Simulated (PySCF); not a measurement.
Isomers of C7H15PSi.

All values: PBE0/pcSseg-1 (PySCF) at GFN2-xTB geometries, gas phase, one conformer each.

Question: Rank by LUMO energy, lowest first.
A. `[CH3:1][Si@@H:2]([PH2:3])[C:4]#[C:5][C:6]([CH3:7])([CH3:8])[CH3:9]` with C1–Si2–P3–H 76° and 168°
B. `[CH2:1]=[CH:2][P:3]1[CH2:4][CH2:5][SiH:6]([CH3:7])[CH2:8][CH2:9]1` with C1–C2–P3–C4 78°, C2–P3–C4–C5 171°, P3–C4–C5–Si6 -64°, C4–C5–Si6–C7 168°, C5–Si6–C8–C9 -46°
C. `[SiH3:1]/[CH:2]=[P:3]\[CH:4]1[CH2:5][CH2:6][CH2:7][CH2:8][CH2:9]1` with C2–P3–C4–C5 -148°, P3–C4–C5–C6 -179°, C4–C5–C6–C7 58°, C5–C6–C7–C8 -57°, C6–C7–C8–C9 57°
D. `[CH3:1][C:2]#[C:3][Si:4]([PH2:5])([CH2:6][CH3:7])[CH2:8][CH3:9]` with C3–Si4–P5–H 47° and -45°, C3–Si4–C6–C7 -65°, C3–Si4–C8–C9 67°
E. `[CH2:1]=[CH:2][SiH:3]1[CH2:4][CH2:5][P:6]([CH3:7])[CH2:8][CH2:9]1` with C1–C2–Si3–C4 -60°, C2–Si3–C4–C5 170°, Si3–C4–C5–P6 -64°, C4–C5–P6–C7 170°, C5–P6–C8–C9 -71°

Answer: C (-1.85 eV), E (-0.38 eV), B (-0.16 eV), A (0.12 eV), D (0.26 eV).

Question: Rank by HOMO–LUMO gap, lowest first.
A. `[CH2:1]=[CH:2][SiH:3]1[CH2:4][CH2:5][P:6]([CH3:7])[CH2:8][CH2:9]1` with C1–C2–Si3–C4 -60°, C2–Si3–C4–C5 170°, Si3–C4–C5–P6 -64°, C4–C5–P6–C7 170°, C5–P6–C8–C9 -71°
B. `[CH:1]#[C:2][P:3]([CH2:4][SiH3:5])[C:6]([CH3:7])([CH3:8])[CH3:9]` with C2–P3–C4–Si5 -79°
C. `[CH2:1]=[CH:2][C@@H:3]1[CH2:4][CH2:5][C@@H:6]([SiH2:7][PH2:8])[CH2:9]1` with C1–C2–C3–C4 -10°, C5–C6–Si7–P8 -48°, C6–Si7–P8–H -74° and -167°, C2–C3–C4–C5 -165°, C3–C4–C5–C6 29°, C4–C5–C6–Si7 -127°, C5–C6–C9–C3 -21°
D. `[CH2:1]=[CH:2]/[P:3]=[C:4](/[SiH3:5])[C:6]([CH3:7])([CH3:8])[CH3:9]` with C1–C2–P3–C4 100°
E. `[CH3:1][Si@@H:2]([PH2:3])[C:4]#[C:5][C:6]([CH3:7])([CH3:8])[CH3:9]` with C1–Si2–P3–H 76° and 168°
F. `[CH2:1]=[CH:2][P:3]1[CH2:4][CH2:5][SiH:6]([CH3:7])[CH2:8][CH2:9]1` with C1–C2–P3–C4 78°, C2–P3–C4–C5 171°, P3–C4–C5–Si6 -64°, C4–C5–Si6–C7 168°, C5–Si6–C8–C9 -46°

Answer: D (5.28 eV), A (6.12 eV), F (6.27 eV), B (6.67 eV), E (7.15 eV), C (7.71 eV).

Question: Rank by the lowest IAO charge on any atom, lowest value first.
A. `[CH2:1]=[CH:2]/[P:3]=[C:4](/[SiH3:5])[C:6]([CH3:7])([CH3:8])[CH3:9]` with C1–C2–P3–C4 100°
B. `[CH2:1]=[CH:2][C@@H:3]1[CH2:4][CH2:5][C@@H:6]([SiH2:7][PH2:8])[CH2:9]1` with C1–C2–C3–C4 -10°, C5–C6–Si7–P8 -48°, C6–Si7–P8–H -74° and -167°, C2–C3–C4–C5 -165°, C3–C4–C5–C6 29°, C4–C5–C6–Si7 -127°, C5–C6–C9–C3 -21°
C. `[CH3:1][Si@@H:2]([PH2:3])[C:4]#[C:5][C:6]([CH3:7])([CH3:8])[CH3:9]` with C1–Si2–P3–H 76° and 168°
D. `[CH3:1][C:2]#[C:3][Si:4]([PH2:5])([CH2:6][CH3:7])[CH2:8][CH3:9]` with C3–Si4–P5–H 47° and -45°, C3–Si4–C6–C7 -65°, C3–Si4–C8–C9 67°
E. `[CH2:1]=[CH:2][P:3]([SiH3:4])[CH:5]1[CH2:6][CH2:7][CH2:8][CH2:9]1` with C1–C2–P3–Si4 47°, C2–P3–C5–C6 -45°, P3–C5–C6–C7 133°, C5–C6–C7–C8 18°, C6–C7–C8–C9 -37°, C7–C8–C9–C5 42°
F. `[CH2:1]=[CH:2][SiH:3]1[CH2:4][CH2:5][P:6]([CH3:7])[CH2:8][CH2:9]1` with C1–C2–Si3–C4 -60°, C2–Si3–C4–C5 170°, Si3–C4–C5–P6 -64°, C4–C5–P6–C7 170°, C5–P6–C8–C9 -71°

Answer: C (-0.710 e), F (-0.609 e), D (-0.525 e), A (-0.482 e), B (-0.379 e), E (-0.331 e).

All values together:

```tsv
SMILES	μ (D)	HOMO (eV)	LUMO (eV)	lowest IAO charge (e)	highest IAO charge (e)	lowest Hirshfeld charge (e)	highest Hirshfeld charge (e)
C=C/P=C(/[SiH3])C(C)(C)C	2.05	-7.03	-1.74	-0.482 (C)	+0.589 (Si)	-0.123 (C)	+0.281 (Si)
CC#CP(C)[Si](C)(C)C	1.67	-6.14	0.30	-0.716 (C)	+0.899 (Si)	-0.218 (C)	+0.360 (Si)
C=C[C@@H]1CC[C@@H]([SiH2]P)C1	1.02	-7.35	0.36	-0.379 (C)	+0.565 (Si)	-0.109 (C)	+0.278 (Si)
C[Si@@H](P)C#CC(C)(C)C	2.24	-7.03	0.12	-0.710 (C)	+0.761 (Si)	-0.210 (C)	+0.329 (Si)
CC1=CP([SiH](C)C)CC1	1.54	-5.97	0.02	-0.714 (C)	+0.727 (Si)	-0.218 (C)	+0.310 (Si)
C=CP([SiH3])C1CCCC1	1.55	-6.26	-0.31	-0.331 (C)	+0.393 (Si)	-0.103 (C)	+0.247 (Si)
CC#C[Si](P)(CC)CC	2.17	-6.99	0.26	-0.525 (C)	+0.882 (Si)	-0.184 (C)	+0.354 (Si)
[SiH3]/C=P\C1CCCCC1	1.20	-7.14	-1.85	-0.697 (C)	+0.588 (Si)	-0.206 (C)	+0.301 (Si)
C=C[SiH]1CCP(C)CC1	0.68	-6.50	-0.38	-0.609 (C)	+0.893 (Si)	-0.167 (C)	+0.360 (Si)
CC#CPC[Si](C)(C)C	1.49	-6.55	0.33	-0.723 (C)	+1.071 (Si)	-0.220 (C)	+0.410 (Si)
C=CP1CC[SiH](C)CC1	0.85	-6.42	-0.16	-0.719 (C)	+0.910 (Si)	-0.215 (C)	+0.370 (Si)
C#CP(C[SiH3])C(C)(C)C	1.62	-6.66	0.01	-0.717 (C)	+0.606 (Si)	-0.200 (C)	+0.303 (Si)
```

Conformers: `[CH2:1]=[CH:2]/[P:3]=[C:4](/[SiH3:5])[C:6]([CH3:7])([CH3:8])[CH3:9]` with C1–C2–P3–C4 100°; `[CH2:1]=[CH:2][C@@H:3]1[CH2:4][CH2:5][C@@H:6]([SiH2:7][PH2:8])[CH2:9]1` with C1–C2–C3–C4 -10°, C5–C6–Si7–P8 -48°, C6–Si7–P8–H -74° and -167°, C2–C3–C4–C5 -165°, C3–C4–C5–C6 29°, C4–C5–C6–Si7 -127°, C5–C6–C9–C3 -21°; `[CH3:1][Si@@H:2]([PH2:3])[C:4]#[C:5][C:6]([CH3:7])([CH3:8])[CH3:9]` with C1–Si2–P3–H 76° and 168°; `[CH3:1][C:2]1=[CH:3][P:4]([SiH:5]([CH3:6])[CH3:7])[CH2:8][CH2:9]1` with C3–P4–Si5–C6 72°, C2–C3–P4–Si5 91°, C3–P4–C8–C9 19°, P4–C8–C9–C2 -23°, C1–C2–C9–C8 -164°; `[CH2:1]=[CH:2][P:3]([SiH3:4])[CH:5]1[CH2:6][CH2:7][CH2:8][CH2:9]1` with C1–C2–P3–Si4 47°, C2–P3–C5–C6 -45°, P3–C5–C6–C7 133°, C5–C6–C7–C8 18°, C6–C7–C8–C9 -37°, C7–C8–C9–C5 42°; `[CH3:1][C:2]#[C:3][Si:4]([PH2:5])([CH2:6][CH3:7])[CH2:8][CH3:9]` with C3–Si4–P5–H 47° and -45°, C3–Si4–C6–C7 -65°, C3–Si4–C8–C9 67°; `[SiH3:1]/[CH:2]=[P:3]\[CH:4]1[CH2:5][CH2:6][CH2:7][CH2:8][CH2:9]1` with C2–P3–C4–C5 -148°, P3–C4–C5–C6 -179°, C4–C5–C6–C7 58°, C5–C6–C7–C8 -57°, C6–C7–C8–C9 57°; `[CH2:1]=[CH:2][SiH:3]1[CH2:4][CH2:5][P:6]([CH3:7])[CH2:8][CH2:9]1` with C1–C2–Si3–C4 -60°, C2–Si3–C4–C5 170°, Si3–C4–C5–P6 -64°, C4–C5–P6–C7 170°, C5–P6–C8–C9 -71°; `[CH3:1][C:2]#[C:3][PH:4][CH2:5][Si:6]([CH3:7])([CH3:8])[CH3:9]` with C3–P4–C5–Si6 -169°; `[CH2:1]=[CH:2][P:3]1[CH2:4][CH2:5][SiH:6]([CH3:7])[CH2:8][CH2:9]1` with C1–C2–P3–C4 78°, C2–P3–C4–C5 171°, P3–C4–C5–Si6 -64°, C4–C5–Si6–C7 168°, C5–Si6–C8–C9 -46°; `[CH:1]#[C:2][P:3]([CH2:4][SiH3:5])[C:6]([CH3:7])([CH3:8])[CH3:9]` with C2–P3–C4–Si5 -79°.

Cost: 12 timed runs behind this (PBE0/pcSseg-1 NMR shielding; inputs of 24 atoms) needed 44 s to 4.4 min of wall time each (median 2.1 min), on one thread of various AMD EPYC, Arm Neoverse and Intel Xeon processors (where recorded). Some hosts were shared with other jobs.
